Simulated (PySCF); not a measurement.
Someone meant to run PySCF with PBE0/6-31G on CH7BOSi, singlet, geometry from GFN2-xTB.

The PySCF input:
```python
from pyscf import gto, scf, dft

mol = gto.Mole()
mol.atom = '''
    B    -0.432957    0.732598    0.971896
    H    -1.334326    0.405677    1.666850
    C     0.298704    2.120156    1.211651
    H     0.704410    2.171652    2.220255
    H    -0.405912    2.945157    1.124998
    H     1.111433    2.297577    0.512441
    O    -0.045924   -0.067488   -0.001365
    Si    0.032554   -1.334342   -0.989738
    H    -0.970310   -2.352954   -0.661869
    H     1.385915   -1.856041   -0.806009
    H    -0.207016   -0.774300   -2.318792
'''
mol.basis = '6-31g'
mol.charge = 0
mol.spin = 0
mol.verbose = 4
mol.build()

mf = dft.RKS(mol)
mf.xc = '0.25*HF + PBE, PBE'
mf.kernel()
```

Output, abridged:

```
PySCF version 2.14.0

[INPUT] verbose = 4
[INPUT] num. atoms = 11
[INPUT] num. electrons = 40
[INPUT] charge = 0
[INPUT] spin (= nelec alpha-beta = 2S) = 0
[INPUT] symmetry False subgroup None
[INPUT] Mole.unit = angstrom
[INPUT] Symbol           X                Y                Z      unit          X                Y                Z       unit  Magmom
[INPUT]  1 B     -0.432957000000   0.732598000000   0.971896000000 AA   -0.818170153713   1.384409579404   1.836617261560 Bohr   0.0
[INPUT]  2 H     -1.334326000000   0.405677000000   1.666850000000 AA   -2.521510700886   0.766618425035   3.149889990731 Bohr   0.0
[INPUT]  3 C      0.298704000000   2.120156000000   1.211651000000 AA    0.564468752312   4.006514181353   2.289688548555 Bohr   0.0
[INPUT]  4 H      0.704410000000   2.171652000000   2.220255000000 AA    1.331141979405   4.103827517864   4.195673876696 Bohr   0.0
[INPUT]  5 H     -0.405912000000   2.945157000000   1.124998000000 AA   -0.767062510674   5.565540123846   2.125938110683 Bohr   0.0
[INPUT]  6 H      1.111433000000   2.297577000000   0.512441000000 AA    2.100303975804   4.341791280100   0.968373144998 Bohr   0.0
[INPUT]  7 O     -0.045924000000  -0.067488000000  -0.001365000000 AA   -0.086783782545  -0.127533836695  -0.002579476160 Bohr   0.0
[INPUT]  8 Si     0.032554000000  -1.334342000000  -0.989738000000 AA    0.061518144259  -2.521540936504  -1.870333755075 Bohr   0.0
[INPUT]  9 H     -0.970310000000  -2.352954000000  -0.661869000000 AA   -1.833620155927  -4.446438643700  -1.250751140340 Bohr   0.0
[INPUT] 10 H      1.385915000000  -1.856041000000  -0.806009000000 AA    2.618999781927  -3.507409165964  -1.523136263935 Bohr   0.0
[INPUT] 11 H     -0.207016000000  -0.774300000000  -2.318792000000 AA   -0.391203543403  -1.463214938251  -4.381881819832 Bohr   0.0

nuclear repulsion = 153.679076770715
number of shells = 36
number of NR pGTOs = 140
number of NR cGTOs = 54
basis = 6-31g
ecp = {}

******** <class 'pyscf.dft.rks.RKS'> ********
method = RKS
initial guess = minao
damping factor = 0
level_shift factor = 0
DIIS = <class 'pyscf.scf.diis.CDIIS'>
diis_start_cycle = 1
diis_space = 8
diis_damp = 0
SCF conv_tol = 1e-09
SCF conv_tol_grad = None
SCF max_cycles = 50
direct_scf = True
direct_scf_tol = 1e-13
XC library pyscf.dft.libxc version 7.1.2
    S. Lehtola, C. Steigemann, M. J. T. Oliveira, and M. A. L. Marques,  SoftwareX 7, 1–5 (2018)
XC functionals = 0.25*HF + PBE, PBE
    J. P. Perdew, K. Burke, and M. Ernzerhof,  Phys. Rev. Lett. 77, 3865 (1996)
    J. P. Perdew, K. Burke, and M. Ernzerhof,  Phys. Rev. Lett. 78, 1396 (1997)
    J. P. Perdew, K. Burke, and M. Ernzerhof,  Phys. Rev. Lett. 77, 3865 (1996)
    J. P. Perdew, K. Burke, and M. Ernzerhof,  Phys. Rev. Lett. 78, 1396 (1997)
radial grids:
    Treutler-Ahlrichs [JCP 102, 346 (1995); DOI:10.1063/1.469408] (M4) radial grids

becke partition: Becke, JCP 88, 2547 (1988); DOI:10.1063/1.454033
pruning grids: <function nwchem_prune>
grids dens level: 3
symmetrized grids: False
atomic radii adjust function: <function treutler_atomic_radii_adjust>
small_rho_cutoff = 0
Set gradient conv threshold to 3.16228e-05
Initial guess from minao.
tot grids = 130088
init E= -441.705905139176
  HOMO = -0.459495247392074  LUMO = -0.163565044042395  gap/eV = 8.05267
cycle= 1 E= -441.392983875381  delta_E= 0.313  |g|=    1  |ddm|= 2.93
  HOMO = -0.170106889711549  LUMO = -0.000934301278060934  gap/eV = 4.60342
cycle= 2 E= -441.081996905857  delta_E= 0.311  |g|= 1.58  |ddm|= 2.07
  HOMO = -0.353403029637264  LUMO = -0.0316767868720915  gap/eV = 8.75462
cycle= 3 E= -441.594399692301  delta_E= -0.512  |g|= 0.15  |ddm|= 1.49
  HOMO = -0.362779784478467  LUMO = -0.0362985150153541  gap/eV = 8.88401
cycle= 4 E= -441.599050652601  delta_E= -0.00465  |g|= 0.0568  |ddm|= 0.175
  HOMO = -0.359267308308187  LUMO = -0.0329399917500117  gap/eV = 8.87982
cycle= 5 E= -441.599899903173  delta_E= -0.000849  |g|= 0.00319  |ddm|= 0.0494
  HOMO = -0.359178097634975  LUMO = -0.0324259039035935  gap/eV = 8.89138
cycle= 6 E= -441.599903707657  delta_E= -3.8e-06  |g|= 0.00077  |ddm|= 0.00629
  HOMO = -0.359279060076671  LUMO = -0.0326102312068524  gap/eV = 8.88911
cycle= 7 E= -441.599903913517  delta_E= -2.06e-07  |g|= 0.000155  |ddm|= 0.00122
  HOMO = -0.35925638546593  LUMO = -0.0325741490100515  gap/eV = 8.88948
cycle= 8 E= -441.599903920708  delta_E= -7.19e-09  |g|= 3.26e-05  |ddm|= 0.00025
  HOMO = -0.359260231363451  LUMO = -0.032580187729665  gap/eV = 8.88942
cycle= 9 E= -441.599903921007  delta_E= -2.99e-10  |g|= 3.78e-06  |ddm|= 4.33e-05
  HOMO = -0.359258881409371  LUMO = -0.0325790146712097  gap/eV = 8.88941
Extra cycle  E= -441.599903921009  delta_E= -1.82e-12  |g|= 4.16e-06  |ddm|= 9.81e-06
converged SCF energy = -441.599903921009
```

Question: Why isn't this the intended calculation, and what should change?

Answer: The exchange weights add up to more than one. The run ends without an error, but with the wrong result: -441.59990 Eh against -431.54661 Eh for the correct input (-10.05 Eh). Signs: functional in use 0.25*HF + PBE, PBE in place of pbe0. Mend: '0.25*HF + 0.75*PBE, PBE'.
```diff
 mf = dft.RKS(mol)
-mf.xc = '0.25*HF + PBE, PBE'
+mf.xc = 'pbe0'
 mf.kernel()
```
